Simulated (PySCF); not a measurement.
Compound: C₄H₅Br.
InChI=1S/C4H5Br/c1-3-2-4(3)5/h4H,1-2H2/t4-/m1/s1

The calculation used PBE0-D3(BJ)/def2-SVP geometry optimisation, gas phase (PySCF).

Masses are those of the commonest isotopes; rigid-rotor values at the optimised geometry. 

(1) Give the principal moments of inertia and the rotational constants in cm⁻¹.

(2) Classify the top.

(3) What does the inertial defect say?

(4) Give the other two planar moments, Paa and Pbb, and the rms extents of the mass along the axes.

(5) Give the coordinates in the principal-axis frame, origin at the centre of mass.

(6) Where do the levels up to J = 4 lie, in K?

(7) Which types of transition are allowed, and where do some lines up to J = 2 fall?

Results:

(1) Ia = 63.55, Ib = 285.30, Ic = 327.37 u·Å²; 505379 MHz·u·Å²/I gives 7953, 1771 and 1544 MHz, that is A = 0.26527, B = 0.05909, C = 0.05149 cm⁻¹.

(2) A near-prolate asymmetric top. Ray's parameter κ = (2B − A − C)/(A − C) = -0.929; −1 is the prolate and +1 the oblate limit.

(3) Not planar: Δ = Ic − Ia − Ib = -21.47 u·Å². For a rigid frame Δ = −2 Σ m c², so Σ m c² = 10.74 u·Å² lies off the ab plane: 5.15 from hydrogen and 5.59 from heavier atoms. The atom farthest from that plane is 1.67 Å away.

(4) Paa = Σ m a² = (Ib + Ic − Ia)/2 = 274.56 and Pbb = Σ m b² = (Ia + Ic − Ib)/2 = 52.81 u·Å². With the mass M = 131.96 u, the rms extents √(P/M) along a, b and c are 1.44, 0.63, 0.29 Å.

(5) The sense of each axis is arbitrary; atoms in the order of the calculation.
| atom | mass (u) | a (Å) | b (Å) | c (Å) |
| --- | --- | --- | --- | --- |
| C1 | 12.000 | 2.622 | 1.097 | 0.084 |
| C2 | 12.000 | 1.819 | 0.053 | -0.047 |
| C3 | 12.000 | 1.483 | -1.335 | 0.283 |
| C4 | 12.000 | 0.588 | -0.487 | -0.602 |
| Br5 | 78.918 | -1.113 | 0.119 | 0.046 |
| H6 | 1.008 | 2.377 | 2.054 | -0.384 |
| H7 | 1.008 | 3.542 | 1.033 | 0.670 |
| H8 | 1.008 | 2.026 | -2.161 | -0.194 |
| H9 | 1.008 | 1.134 | -1.550 | 1.299 |
| H10 | 1.008 | 0.530 | -0.723 | -1.668 |

(6) Above 0(0,0), as E/k:
J = 1: 1(0,1) 0.159, 1(1,1) 0.456, 1(1,0) 0.467
J = 2: 2(0,2) 0.477, 2(1,2) 0.763, 2(1,1) 0.796, 2(2,1) 1.686, 2(2,0) 1.686
J = 3: 3(0,3) 0.953, 3(1,3) 1.224, 3(1,2) 1.289, 3(2,2) 2.163, 3(2,1) 2.165, 3(3,1) 3.674, 3(3,0) 3.674
J = 4: 4(0,4) 1.587, 4(1,4) 1.838, 4(1,3) 1.947, 4(2,3) 2.799, 4(2,2) 2.804, 4(3,2) 4.311, 4(3,1) 4.311, 4(4,1) 6.425, 4(4,0) 6.425

(7) The dipole components are |μa| = 1.60 D, |μb| = 0.58 D, |μc| = 0.33 D. The squared components, which scale the intensities, stand as 1.00 : 0.13 : 0.04 (a : b : c). Some lines, for components of 0.1 D or more:

```json
{"type": "b", "branch": "R", "J(Ka,Kc)": "2(0,2) ← 1(1,1)", "MHz": "443", "lower level (cm⁻¹)": "0.317"}
{"type": "a", "branch": "Q", "J(Ka,Kc)": "2(1,1) ← 2(1,2)", "MHz": "683", "lower level (cm⁻¹)": "0.530"}
{"type": "a", "branch": "R", "J(Ka,Kc)": "1(0,1) ← 0(0,0)", "MHz": "3315", "lower level (cm⁻¹)": "0.000"}
{"type": "c", "branch": "Q", "J(Ka,Kc)": "2(1,2) ← 2(0,2)", "MHz": "5960", "lower level (cm⁻¹)": "0.332"}
{"type": "a", "branch": "R", "J(Ka,Kc)": "2(1,2) ← 1(1,1)", "MHz": "6403", "lower level (cm⁻¹)": "0.317"}
{"type": "b", "branch": "Q", "J(Ka,Kc)": "1(1,0) ← 1(0,1)", "MHz": "6409", "lower level (cm⁻¹)": "0.111"}
{"type": "a", "branch": "R", "J(Ka,Kc)": "2(0,2) ← 1(0,1)", "MHz": "6624", "lower level (cm⁻¹)": "0.111"}
{"type": "b", "branch": "Q", "J(Ka,Kc)": "2(1,1) ← 2(0,2)", "MHz": "6643", "lower level (cm⁻¹)": "0.332"}
{"type": "a", "branch": "R", "J(Ka,Kc)": "2(1,1) ← 1(1,0)", "MHz": "6858", "lower level (cm⁻¹)": "0.324"}
{"type": "b", "branch": "R", "J(Ka,Kc)": "1(1,1) ← 0(0,0)", "MHz": "9496", "lower level (cm⁻¹)": "0.000"}
{"type": "c", "branch": "R", "J(Ka,Kc)": "1(1,0) ← 0(0,0)", "MHz": "9724", "lower level (cm⁻¹)": "0.000"}
{"type": "b", "branch": "R", "J(Ka,Kc)": "2(1,2) ← 1(0,1)", "MHz": "12584", "lower level (cm⁻¹)": "0.111"}
{"type": "c", "branch": "R", "J(Ka,Kc)": "2(1,1) ← 1(0,1)", "MHz": "13267", "lower level (cm⁻¹)": "0.111"}
{"type": "b", "branch": "Q", "J(Ka,Kc)": "2(2,0) ← 2(1,1)", "MHz": "18550", "lower level (cm⁻¹)": "0.553"}
{"type": "b", "branch": "Q", "J(Ka,Kc)": "2(2,1) ← 2(1,2)", "MHz": "19226", "lower level (cm⁻¹)": "0.530"}
{"type": "b", "branch": "R", "J(Ka,Kc)": "2(2,1) ← 1(1,0)", "MHz": "25401", "lower level (cm⁻¹)": "0.324"}
{"type": "c", "branch": "R", "J(Ka,Kc)": "2(2,0) ← 1(1,0)", "MHz": "25408", "lower level (cm⁻¹)": "0.324"}
{"type": "c", "branch": "R", "J(Ka,Kc)": "2(2,1) ← 1(1,1)", "MHz": "25629", "lower level (cm⁻¹)": "0.317"}
{"type": "b", "branch": "R", "J(Ka,Kc)": "2(2,0) ← 1(1,1)", "MHz": "25635", "lower level (cm⁻¹)": "0.317"}
```

Not checked by PBE0-D3(BJ)/def2-SVP frequencies. Zero-point vibration and centrifugal distortion are left out. Quadrupole hyperfine structure (79Br) is left out.

Cost: the PBE0-D3(BJ)/def2-SVP geometry optimisation behind this (10 atoms in its input) needed 30 s of wall time on one thread (processor not recorded).
